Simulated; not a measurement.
The numbers below are computed, except where a source is named.
Co3+, 24 electrons, occupied as [Ar] 3d4 4p2 (not the ground configuration). Level of theory: non-relativistic Kohn-Sham, LDA (Slater exchange, VWN5 correlation), spin-polarised, spherical densities, point nucleus; open shells are filled with parallel spins first (a radial shooting solver on a logarithmic mesh with Libxc functionals).

Local quantities along the radius. ELF = 1/(1 + alpha^2) is the electron localisation function; alpha = (tau - tau_W)/tau_unif compares the Pauli kinetic energy density with that of the uniform gas (summed over spins); s = |grad rho|/(2 (3 pi^2)^(1/3) rho^(4/3)) is the reduced gradient; r v_xc is r times the local exchange-correlation potential of spin up (hartree bohr).

r (bohr)    ELF    alpha       s    r v_xc
0.002753  1.000  0.01598  0.3866  -0.06162
0.003585  1.000  0.01697  0.3924  -0.07905
0.004668  1.000  0.01836  0.3999   -0.1010
0.006078  1.000  0.02035  0.4099   -0.1282
0.007914  0.999  0.02327  0.4232   -0.1615
0.01031   0.999  0.02772  0.4411   -0.2016
0.01342   0.999  0.03485  0.4652   -0.2484
0.01747   0.998  0.04697  0.4978   -0.3010
0.02275   0.995  0.06923  0.5420   -0.3572
0.02963   0.987   0.1142  0.6014   -0.4128
0.03858   0.956   0.2146  0.6766   -0.4620
0.05023   0.828   0.4559  0.7523   -0.4995
0.06541   0.509   0.9829  0.7608   -0.5265
0.08517   0.291    1.562  0.5864   -0.5617
0.1109    0.372    1.298  0.3450   -0.6341
0.1444    0.655   0.7252  0.3063   -0.7395
0.188     0.812   0.4810  0.4310   -0.8306
0.2448    0.771   0.5449  0.6378   -0.8607
0.3188    0.382    1.272  0.7971   -0.8335
0.4151    0.191    2.060  0.4416   -0.8585
0.5406    0.561   0.8853  0.2281   -0.9983
0.7039    0.800   0.5003  0.4199    -1.108
0.9166    0.753   0.5732  0.7246    -1.082
1.193     0.414    1.189   1.121   -0.9428
1.554     0.164    2.260   1.146   -0.8221
2.024     0.385    1.264  0.8792   -0.8068
2.635     0.583   0.8458   1.406   -0.7581
3.431     0.381    1.275   2.942   -0.5867
4.468     0.064    3.820   7.568   -0.3501
5.818     0.002    23.59   26.22   -0.1515

On this mesh the ELF has minima near r = 0.085, 0.42, 1.6 bohr, which separate the shells, and maxima near 0.22 (0.82), 0.81 (0.80), 2.6 (0.58).

Timing: the run behind this took 0.16 s on one thread (processor not recorded).
